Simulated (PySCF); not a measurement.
A side-by-side comparison of computed properties.

First species: C₄H₁₂Si₃.
SMILES: `C([SiH2]C[SiH2]C#C)[SiH3]`

Second species: C₆H₁₀O.
InChI=1S/C6H10O/c1-2-3-4-5-6-7/h2-5,7H,6H2,1H3/b3-2+,5-4-

Levels: B3LYP/def2-SVPD for dipole moment, HOMO energy, LUMO energy, HOMO–LUMO gap, static isotropic polarisability and electronic spatial extent ⟨r²⟩ about the centre of nuclear charge; TDDFT B3LYP/def2-SVPD for lowest singlet excitation; TDA B3LYP/def2-SVPD for lowest triplet excitation (Tamm–Dancoff); GFN2-xTB for rotational constant A and rotational constant C. Geometries: GFN2-xTB. All species are isolated and taken at one optimised geometry, non-relativistic unless stated; the electronic structure was computed with PySCF and density fitting.

Dipoles, sizes and rotational constants follow the conformer. The torsions of the flexible species, by atom-mapped SMILES:
- `[CH:1]#[C:2][SiH2:3][CH2:4][SiH2:5][CH2:6][SiH3:7]`: C2–Si3–C4–Si5 174°, Si3–C4–Si5–C6 57°, C4–Si5–C6–Si7 57°
- `[CH3:1]/[CH:2]=[CH:3]/[CH:4]=[CH:5]\[CH2:6][OH:7]`: C2–C3–C4–C5 -179°, C4–C5–C6–O7 174°, H–O7–C6–C5 -56°

| property | column X | column Y |
| --- | --- | --- |
| dipole moment | 0.21 D | 2.11 D |
| HOMO energy | -7.83 eV | -6.23 eV |
| LUMO energy | -0.30 eV | -1.01 eV |
| HOMO–LUMO gap | 7.53 eV | 5.22 eV |
| lowest singlet excitation | 6.14 eV | 5.28 eV |
| lowest triplet excitation (Tamm–Dancoff) | 5.09 eV | 3.08 eV |
| static isotropic polarisability | 127.0 au | 88.0 au |
| electronic spatial extent ⟨r²⟩ about the centre of nuclear charge | 2117 bohr² | 1324 bohr² |
| rotational constant A | 2.394 GHz | 9.133 GHz |
| rotational constant C | 0.543 GHz | 0.856 GHz |

Q: Which column belongs to which species?

A: Column X is the first species and column Y the second. The first has 19 atoms and 78 electrons, the second 17 and 54.

Q: How does each property change from the first species to the second?

A: dipole moment +1.90 D; HOMO energy +1.60 eV; LUMO energy -0.71 eV; HOMO–LUMO gap -2.31 eV; lowest singlet excitation -0.86 eV; lowest triplet excitation (Tamm–Dancoff) -2.01 eV; static isotropic polarisability -39.0 au; electronic spatial extent ⟨r²⟩ about the centre of nuclear charge -793 bohr²; rotational constant A +6.739 GHz; rotational constant C +0.313 GHz.

On the first: No computed singlet falls in the visible range (750 to 380 nm, 1.65 to 3.26 eV); S1 lies 2.88 eV above its blue end. S1 lies 1.39 eV below the HOMO–LUMO gap; its leading configuration is HOMO−1→LUMO, weight 0.50, beside HOMO→LUMO+1, weight 0.30.

On the second: The dipole equals about 7.0 × 10⁻³⁰ C·m (1 D = 3.33564 × 10⁻³⁰ C·m). No computed singlet falls in the visible range (750 to 380 nm, 1.65 to 3.26 eV); S1 lies 2.02 eV above its blue end.

Timing: of two timed runs behind this (TDDFT B3LYP/def2-SVPD; inputs of 17 to 19 atoms), the shorter needed 29 s of wall time and the longer 76 s, on one thread of Arm Neoverse V1 or Arm Neoverse V2. The hosts were shared with other jobs.
